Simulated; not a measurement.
Reactions of `[F][Sn][Cl]`.

Computed with an electronic-structure code on PBE0-D4/def2-TZVP structures; ΔE is electronic, products minus reactants. CCSD(T)/CBS is the MP2 limit (def2-TZVPP, def2-QZVPP) plus CCSD(T) − MP2 in def2-TZVPP, frozen cores. This one scheme is used for every species. def2 core potentials past Kr. For Sb, Sn outer-core shells are correlated without core-valence functions, which leaves a few kJ/mol of doubt a bond. One conformer a species, not always the lowest.

Q: Order these by ΔE at CCSD(T)/CBS, lowest first. (An estimate is asked.)
A. `[F][Sn][Cl]` + `N[SiH2][SbH2]` → `[NH2][Sn][F]` + `Cl[SiH2][SbH2]`
B. `[F][Sn][Cl]` + HCl → `[Cl][Sn][Cl]` + H–F
C. `[F][Sn][Cl]` + `C[N](C)[Sn]([F])([F])[F]` → `C[N](C)[Sn][Cl]` + `[F][Sn]([F])([F])[F]`
D. `[F][Sn][Cl]` + `CC(C)[O][SnH2][F]` → `CC(C)[O][Sn][Cl]` + `[F][SnH2][F]`
E. `[F][Sn][Cl]` + `C=C1C=C1OC` → `C[O][Sn][F]` + `C=C1C=C1Cl`
F. `[F][Sn][Cl]` + CH₃OH → `C[O][Sn][F]` + HCl
G. `[F][Sn][Cl]` + ethane → `C[CH2][Sn][Cl]` + H–F

A: B (-7.1 kcal/mol), D (+0.5 kcal/mol), C (+6.3 kcal/mol), A (+8.6 kcal/mol), F (+13.0 kcal/mol), E (+18.0 kcal/mol), G (+33.1 kcal/mol).

Largest T1 diagnostic: 0.017, for `C[O][Sn][F]`.

Wall times of runs on species here: PBE0-D4/def2-TZVP vibrational analysis (16 runs), 1.2 s to 2.9 min each. They ran on 2 to 4 threads of various AMD EPYC and Arm Neoverse processors (where recorded), plus one NVIDIA H100 GPU for one of the runs. Some shared hosts and GPUs; development build.
